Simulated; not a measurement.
Consider the formal exchange of groups at a B–Se bond: `CB([SeH])[SeH]` + `CC(=N)Cl` → `CB(Cl)[SeH]` + `CC(=N)[SeH]`.

Program: an electronic-structure code. Geometries: PBE0-D4/def2-TZVP. ΔE: electronic, gas phase. CCSD(T)/CBS is the MP2 limit (def2-TZVPP, def2-QZVPP) plus CCSD(T) − MP2 in def2-TZVPP, frozen cores. Functionals use def2-TZVPP. B3LYP here is the variant with VWN-RPA as its local correlation; programs differ in this. For Se outer-core shells are correlated without core-valence functions, which leaves a few kJ/mol of doubt a bond. Scalar relativity is left out up to krypton. One conformer a species, not always the lowest.

`CB([SeH])[SeH]`:

Z-matrix (Å, degrees):
```
C
B 1 1.564
H 1 1.095 2 110.2
H 1 1.092 2 113.7 3 -121.4
H 1 1.095 2 110.3 3 117.2
Se 2 1.934 1 118.5 3 121.1
Se 2 1.936 1 122.8 3 -58.9
H 6 1.470 2 98.0 1 -180.0
H 7 1.470 2 95.9 1 -0.0
```

`CC(=N)Cl`:

Z-matrix (Å, degrees):
```
C
C 1 1.486
H 1 1.089 2 109.2
H 1 1.092 2 110.1 3 -120.9
H 1 1.092 2 110.0 3 120.9
N 2 1.247 1 124.6 3 -0.2
Cl 2 1.776 1 112.6 3 179.8
H 6 1.017 2 113.3 1 -180.0
```

`CB(Cl)[SeH]`:

```xyz
8

C     0.421   -0.558   -0.618
B    -0.613    0.419    0.012
Cl   -2.008    0.935   -0.933
Se   -0.521    1.151    1.796
H    -0.084   -1.485   -0.910
H     0.818   -0.128   -1.544
H     1.257   -0.809    0.035
H     0.730    0.474    2.161
```

`CC(=N)[SeH]`:

Z-matrix (Å, degrees):
```
C
C 1 1.493
H 1 1.092 2 110.5
H 1 1.092 2 110.6 3 -119.1
H 1 1.090 2 108.9 3 120.4
N 2 1.258 1 121.6 3 -120.4
Se 2 1.939 1 116.1 3 59.5
H 6 1.018 2 113.9 1 -180.0
H 7 1.467 2 96.2 1 0.3
```

```json
{"level": "B3LYP", "ΔE (kJ/mol)": "-22.1"}
{"level": "SCS-MP2/def2-QZVPP", "ΔE (kJ/mol)": "-21.3"}
```

Problem. What does CCSD(T)/CBS give? (An estimate is asked.)

Solution. The program gave: -19.4 kJ/mol. The listed levels differ from it by -2.7, -1.9 kJ/mol.

Largest T1 diagnostic among the species: 0.012.

CCSD(T)/CBS has its own doubt, a few kJ/mol and more with outer-core shells, so smaller differences from it don't rank the levels.

Wall-clock times of runs on species here (8 to 9 atoms): PBE0-D4/def2-TZVPP single point (4 runs), 2.2 to 6 s each on 2 to 4 threads; MP2/def2-QZVPP single point (4 runs), 4.9 to 16 s each on 2 to 4 threads, plus one NVIDIA H100 GPU for one of the runs; CCSD(T)/def2-TZVPP single point (4 runs), 2.4 to 86 s each on 2 to 4 threads, plus one NVIDIA H100 GPU for one of the runs; PBE0-D4/def2-TZVP vibrational analysis (3 runs), 80 to 99 s each on 2 to 4 threads. They ran on various AMD EPYC and Arm Neoverse processors. The hosts and some GPUs were shared, so the times are rough. The program was a development build.
